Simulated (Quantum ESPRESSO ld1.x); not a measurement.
Input (ld1.x (Quantum ESPRESSO 7.5)):

```
 &input
    zed=86.0,
    iswitch=1,
    rel=1,
    lsd=1,
    dft='PW',
    config='[Xe] 4f14 5d10 6p3 5f2 6s0 6d0 7p0 6f0',
    prefix='ld1',
    max_out_wfc=37,
    file_charge='ld1.rho',
 /
```

It prints:

```
     Program LD1 v.7.5 starts

     --------------------------- All-electron run ----------------------------

     scalar relativistic calculation

     atomic number is 86.00
     dft =PW   lsd =1 sic =0 latt =0  beta=0.20 tr2=1.0E-14
     Exchange-correlation= PW
                           (   1   4   0   0   0   0   0)
     mesh =2133 r(mesh) =  99.64887 a.u. xmin = -8.00 dx = 0.00800
     1 Ry =  13.60569312 eV, c = 137.03599908

     n l     nl                  e(Ry)          e(Ha)          e(eV)
     1 0     1S 1( 1.00)     -7247.9832     -3623.9916    -98613.8352
     2 0     2S 1( 1.00)     -1322.0612      -661.0306    -17987.5588
     2 1     2P 1( 3.00)     -1121.4126      -560.7063    -15257.5957
     3 0     3S 1( 1.00)      -326.1659      -163.0830     -4437.7133
     3 1     3P 1( 3.00)      -269.4621      -134.7310     -3666.2180
     4 0     4S 1( 1.00)       -79.6718       -39.8359     -1083.9904
     4 1     4P 1( 3.00)       -61.1093       -30.5547      -831.4346
     3 2     3D 1( 5.00)      -215.1737      -107.5869     -2927.5874
     5 0     5S 1( 1.00)       -17.3976        -8.6988      -236.7060
     5 1     5P 1( 3.00)       -11.9540        -5.9770      -162.6429
     4 2     4D 1( 5.00)       -40.7492       -20.3746      -554.4205
     4 3     4F 1( 7.00)       -18.5401        -9.2701      -252.2515
     5 2     5D 1( 5.00)        -5.9537        -2.9768       -81.0038
     6 1     6P 1( 3.00)        -2.7974        -1.3987       -38.0607
     5 3     5F 1( 2.00)        -1.3113        -0.6557       -17.8418
     6 0     6S 1( 0.00)        -4.0326        -2.0163       -54.8658
     6 2     6D 1( 0.00)        -1.5262        -0.7631       -20.7655
     7 1     7P 1( 0.00)        -1.1011        -0.5505       -14.9808
     6 3     6F 1( 0.00)        -0.6156        -0.3078        -8.3758
     1 0     1S 2( 1.00)     -7247.9764     -3623.9882    -98613.7421
     2 0     2S 2( 1.00)     -1322.0579      -661.0289    -17987.5138
     2 1     2P 2( 3.00)     -1121.4078      -560.7039    -15257.5298
     3 0     3S 2( 1.00)      -326.1576      -163.0788     -4437.6007
     3 1     3P 2( 3.00)      -269.4533      -134.7267     -3666.0993
     4 0     4S 2( 1.00)       -79.6619       -39.8310     -1083.8556
     4 1     4P 2( 3.00)       -61.0992       -30.5496      -831.2971
     3 2     3D 2( 5.00)      -215.1663      -107.5831     -2927.4865
     5 0     5S 2( 1.00)       -17.3635        -8.6817      -236.2420
     5 1     5P 2( 3.00)       -11.9085        -5.9542      -162.0233
     4 2     4D 2( 5.00)       -40.7383       -20.3691      -554.2725
     4 3     4F 2( 7.00)       -18.5273        -9.2637      -252.0774
     5 2     5D 2( 5.00)        -5.8703        -2.9352       -79.8698
     6 1     6P 2( 0.00)        -2.5360        -1.2680       -34.5043
     5 3     5F 2( 0.00)        -1.0999        -0.5499       -14.9647
     6 0     6S 2( 0.00)        -3.7935        -1.8968       -51.6138
     6 2     6D 2( 0.00)        -1.3249        -0.6624       -18.0257
     7 1     7P 2( 0.00)        -1.0219        -0.5109       -13.9034
     6 3     6F 2( 0.00)        -0.5762        -0.2881        -7.8395

     final scf error:  6.2E-15 reached in  33 iterations

     Etot =  -47079.033212 Ry,  -23539.516606 Ha, -640542.878409 eV
     Total magnetization:    5.00 Bohr mag.

     Ekin =   54017.648789 Ry,   27008.824395 Ha,  734947.552649 eV
     Encl = -117970.924867 Ry,  -58985.462434 Ha,-1605076.201182 eV
     Eh   =   17686.852601 Ry,    8843.426301 Ha,  240641.888807 eV
     Exc  =    -812.609735 Ry,    -406.304868 Ha,  -11056.118683 eV

     normalization and overlap integrals

     s(1S/1S) =  1.000000  <r> =   0.0150  <r2> =    0.0003  r(max) =   0.0091
     s(1S/2S) = -0.045815
     s(1S/3S) = -0.020082
     s(1S/4S) = -0.010088
     s(1S/5S) = -0.004847
     s(1S/6S) = -0.002050
     s(2S/2S) =  1.000000  <r> =   0.0633  <r2> =    0.0048  r(max) =   0.0536
     s(2S/3S) = -0.013078
     s(2S/4S) = -0.006252
     s(2S/5S) = -0.002970
     s(2S/6S) = -0.001253
     s(2P/2P) =  1.000000  <r> =   0.0580  <r2> =    0.0041  r(max) =   0.0449
     s(2P/3P) = -0.010040
     s(2P/4P) = -0.004561
     s(2P/5P) = -0.002045
     s(2P/6P) = -0.000803
     s(2P/7P) = -0.000417
     s(3S/3S) =  1.000000  <r> =   0.1632  <r2> =    0.0305  r(max) =   0.1504
     s(3S/4S) = -0.004607
     s(3S/5S) = -0.002108
     s(3S/6S) = -0.000883
     s(3P/3P) =  1.000000  <r> =   0.1660  <r2> =    0.0320  r(max) =   0.1516
     s(3P/4P) = -0.003825
     s(3P/5P) = -0.001652
     s(3P/6P) = -0.000645
     s(3P/7P) = -0.000335
     s(4S/4S) =  1.000000  <r> =   0.3568  <r2> =    0.1436  r(max) =   0.3374
     s(4S/5S) = -0.001515
     s(4S/6S) = -0.000621
     s(4P/4P) =  1.000000  <r> =   0.3819  <r2> =    0.1656  r(max) =   0.3569
     s(4P/5P) = -0.001210
     s(4P/6P) = -0.000463
     s(4P/7P) = -0.000240
     s(3D/3D) =  1.000000  <r> =   0.1506  <r2> =    0.0265  r(max) =   0.1241
     s(3D/4D) = -0.002809
     s(3D/5D) = -0.001024
     s(3D/6D) = -0.000360
     s(5S/5S) =  1.000000  <r> =   0.7677  <r2> =    0.6594  r(max) =   0.7158
     s(5S/6S) = -0.000390
     s(5P/5P) =  1.000000  <r> =   0.8698  <r2> =    0.8507  r(max) =   0.8006
     s(5P/6P) = -0.000281
     s(5P/7P) = -0.000143
     s(4D/4D) =  1.000000  <r> =   0.3989  <r2> =    0.1834  r(max) =   0.3626
     s(4D/5D) = -0.000831
     s(4D/6D) = -0.000288
     s(4F/4F) =  1.000000  <r> =   0.4071  <r2> =    0.1962  r(max) =   0.3191
     s(4F/5F) = -0.000273
     s(4F/6F) = -0.000143
     s(5D/5D) =  1.000000  <r> =   1.0709  <r2> =    1.3097  r(max) =   0.9321
     s(5D/6D) = -0.000160
     s(6P/6P) =  1.000000  <r> =   2.1169  <r2> =    4.9991  r(max) =   1.9149
     s(6P/7P) = -0.000070
     s(5F/5F) =  1.000000  <r> =   2.2227  <r2> =    5.9240  r(max) =   1.6983
     s(5F/6F) = -0.000051
     s(6S/6S) =  1.000000  <r> =   1.7583  <r2> =    3.4431  r(max) =   1.6058
     s(6D/6D) =  1.000000  <r> =   2.9304  <r2> =    9.6247  r(max) =   2.6370
     s(7P/7P) =  1.000000  <r> =   4.3731  <r2> =   21.2741  r(max) =   4.1940
     s(6F/6F) =  1.000000  <r> =   5.6077  <r2> =   36.0896  r(max) =   5.3744
     s(1S/1S) =  1.000000  <r> =   0.0150  <r2> =    0.0003  r(max) =   0.0091
     s(1S/2S) = -0.045815
     s(1S/3S) = -0.020083
     s(1S/4S) = -0.010088
     s(1S/5S) = -0.004852
     s(1S/6S) = -0.002093
     s(2S/2S) =  1.000000  <r> =   0.0633  <r2> =    0.0048  r(max) =   0.0536
     s(2S/3S) = -0.013078
     s(2S/4S) = -0.006251
     s(2S/5S) = -0.002973
     s(2S/6S) = -0.001280
     s(2P/2P) =  1.000000  <r> =   0.0580  <r2> =    0.0041  r(max) =   0.0449
     s(2P/3P) = -0.010040
     s(2P/4P) = -0.004561
     s(2P/5P) = -0.002049
     s(2P/6P) = -0.000805
     s(2P/7P) = -0.000389
     s(3S/3S) =  1.000000  <r> =   0.1632  <r2> =    0.0305  r(max) =   0.1504
     s(3S/4S) = -0.004607
     s(3S/5S) = -0.002110
     s(3S/6S) = -0.000901
     s(3P/3P) =  1.000000  <r> =   0.1660  <r2> =    0.0320  r(max) =   0.1516
     s(3P/4P) = -0.003825
     s(3P/5P) = -0.001656
     s(3P/6P) = -0.000646
     s(3P/7P) = -0.000312
     s(4S/4S) =  1.000000  <r> =   0.3568  <r2> =    0.1436  r(max) =   0.3374
     s(4S/5S) = -0.001517
     s(4S/6S) = -0.000633
     s(4P/4P) =  1.000000  <r> =   0.3819  <r2> =    0.1656  r(max) =   0.3569
     s(4P/5P) = -0.001213
     s(4P/6P) = -0.000464
     s(4P/7P) = -0.000223
     s(3D/3D) =  1.000000  <r> =   0.1506  <r2> =    0.0265  r(max) =   0.1241
     s(3D/4D) = -0.002809
     s(3D/5D) = -0.001034
     s(3D/6D) = -0.000325
     s(5S/5S) =  1.000000  <r> =   0.7670  <r2> =    0.6580  r(max) =   0.7158
     s(5S/6S) = -0.000398
     s(5P/5P) =  1.000000  <r> =   0.8676  <r2> =    0.8458  r(max) =   0.8006
     s(5P/6P) = -0.000282
     s(5P/7P) = -0.000134
     s(4D/4D) =  1.000000  <r> =   0.3989  <r2> =    0.1833  r(max) =   0.3626
     s(4D/5D) = -0.000839
     s(4D/6D) = -0.000259
     s(4F/4F) =  1.000000  <r> =   0.4069  <r2> =    0.1960  r(max) =   0.3191
     s(4F/5F) = -0.000278
     s(4F/6F) = -0.000141
     s(5D/5D) =  1.000000  <r> =   1.0601  <r2> =    1.2811  r(max) =   0.9321
     s(5D/6D) = -0.000146
     s(6P/6P) =  1.000000  <r> =   2.1303  <r2> =    5.0880  r(max) =   1.8996
     s(6P/7P) = -0.000066
     s(5F/5F) =  1.000000  <r> =   2.3116  <r2> =    6.5883  r(max) =   1.6058
     s(5F/6F) = -0.000051
     s(6S/6S) =  1.000000  <r> =   1.7427  <r2> =    3.3910  r(max) =   1.5931
     s(6D/6D) =  1.000000  <r> =   3.1213  <r2> =   10.9672  r(max) =   2.7446
     s(7P/7P) =  1.000000  <r> =   4.6106  <r2> =   23.6077  r(max) =   4.4002
     s(6F/6F) =  1.000000  <r> =   6.0079  <r2> =   41.4978  r(max) =   5.8221

     ------------------------ End of All-electron run ------------------------
```

Run on one thread of a shared host, so times are rough (Intel(R) Xeon(R) Processor @ 2.60GHz): 1.2 s of CPU time, 1.3 s wall, 33 iterations on 2133 mesh points.
